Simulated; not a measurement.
Reactions of CH$_{2}$F$_{4}$Ge (`[F][GeH2][C](F)(F)F`).

Gas-phase electronic energies from the program, PBE0-D4/def2-TZVP geometries. CCSD(T)/CBS is the MP2 limit (def2-TZVPP, def2-QZVPP) plus CCSD(T) − MP2 in def2-TZVPP, frozen cores. This one scheme is used for every species. DFT in def2-TZVPP. For Br, Ge outer-core shells are correlated without core-valence functions, which leaves a few kJ/mol of doubt a bond. Scalar relativity is left out up to krypton. One conformer a species, not always the lowest.

```tsv
reaction	CCSD(T)/CBS(def2) (kJ/mol)
`[F][GeH2][C](F)(F)F` + HCl → `FC(F)(F)Cl` + `[F][GeH3]`	32
`[F][GeH2][C](F)(F)F` + HBr → `[F][GeH2][Br]` + `FC(F)F`	?
`[F][GeH2][C](F)(F)F` → `FC(F)(F)F` + `[GeH2]`	210
`[F][GeH2][C](F)(F)F` + `BO` → `B[O][GeH2][F]` + `FC(F)F`	-85
```

Question: Fill in the missing values. (Best estimate.)

Answer: The calculation gave: `[F][GeH2][C](F)(F)F` + HBr → `[F][GeH2][Br]` + `FC(F)F`: -130.4 kJ/mol.

Largest T1 diagnostic: 0.014, for `BO`.

Wall-clock times of runs on species here: PBE0-D4/def2-TZVP vibrational analysis (11 runs), 1.5 s to 2.3 min each. They ran on 2 to 4 threads of various AMD EPYC and Arm Neoverse processors (where recorded). Some shared hosts; development build.
